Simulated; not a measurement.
Values are calculated unless marked as measured or tabulated.
Task: All-electron atom: Lr52+ in [Kr] 4d10 4f5. Level of theory: Dirac Kohn-Sham, LB94 model potential, spin-unpolarised, spherical densities, finite nucleus; open shells fill j = l - 1/2 first; Fermi nuclear charge, rms radius 5.95 fm (estimated from 0.836 A^(1/3) + 0.57 fm) (a radial shooting solver on a logarithmic mesh with Libxc functionals). Some entries of the table are withheld. Estimate them.

| orbital | occ. | eigenvalue (Ry) | r(max) (bohr) |
|---|---|---|---|
| 1s1/2 | 2 | -11482.60 | 0.006489 |
| 2s1/2 | 2 | (1) | 0.04040 |
| 2p1/2 | 2 | -2328.870 | 0.02763 |
| 2p3/2 | 4 | -1822.983 | 0.03815 |
| 3s1/2 | 2 | -758.8427 | 0.1148 |
| 3p1/2 | 2 | (2) | 0.1052 |
| 3p3/2 | 4 | (3) | 0.1256 |
| 3d3/2 | 4 | -559.2583 | 0.09563 |
| 3d5/2 | 6 | -536.4549 | 0.1008 |
| 4s1/2 | 2 | -323.4085 | 0.2492 |
| 4p1/2 | 2 | -309.2258 | (4) |
| 4p3/2 | 4 | -272.1622 | (5) |
| 4d3/2 | 4 | -249.9731 | 0.2625 |
| 4d5/2 | 6 | -243.1160 | 0.2717 |
| 4f5/2 | 5 | -215.8484 | (6) |
| 4f7/2 | 0 | -213.7060 | (7) |
| 5s1/2 | 0 | -178.0233 | 0.4626 |
| 5p1/2 | 0 | -171.2748 | 0.4631 |
| 5p3/2 | 0 | -156.1824 | 0.5129 |

Result: 
(1) 2s1/2 eigenvalue (Ry): -2393.116
(2) 3p1/2 eigenvalue (Ry): -728.3821
(3) 3p3/2 eigenvalue (Ry): -607.1644
(4) 4p1/2 r(max) (bohr): 0.2433
(5) 4p3/2 r(max) (bohr): 0.2783
(6) 4f5/2 r(max) (bohr): 0.2182
(7) 4f7/2 r(max) (bohr): 0.2219

The calculation behind this took 0.16 s of wall time on one thread (processor not recorded).
